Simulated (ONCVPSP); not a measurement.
**Building the ONCV potential for platinum (PBE, scalar-relativistic).**

```json
{"Element": "Pt", "Generator": "ONCVPSP 4.0.1", "Type": "optimised norm-conserving Vanderbilt (ONCV)", "Functional": "PBE", "Relativity": "scalar-relativistic", "Frozen core": "[Kr] 4d10", "Valence charge": "32", "Reference configuration": "4f14 5s2 5p6 5d9 (charge +1)", "Partial waves": "5s: rc 0.40 bohr, ncon 4, nbas 7, qcut 20 1/bohr, 2 projectors, debl 3.4 Ha; 5p: rc 1.20 bohr, ncon 3, nbas 7, qcut 8.3 1/bohr, 2 projectors, debl 2.9 Ha; 5d: rc 1.45 bohr, ncon 3, nbas 6, qcut 6.5 1/bohr, 3 projectors, debl 2.4 Ha; 4f: rc 0.50 bohr, ncon 4, nbas 7, qcut 22.8 1/bohr, 3 projectors, debl 1.7 Ha", "Local potential": "polynomial inside 0.35 bohr (lpopt 3, dvloc0 2 Ha)", "Core correction": "none"}
```

(1) Does the generator finish with these settings?

## Answers

(1) No. ONCVPSP 4.0.1 stopped with "ERROR pspot: first pseudo wave function has node, program will stop": the optimised pseudo-wave of the first projector has a node, so the radial equation cannot be inverted for a potential. The 5s radius of 0.40 bohr lies inside the outermost node of the all-electron wave at 0.49 bohr. It happened in the s channel.

Time and hardware: the ONCVPSP run behind this lasted 0.27 s of wall time on one thread (processor not recorded).
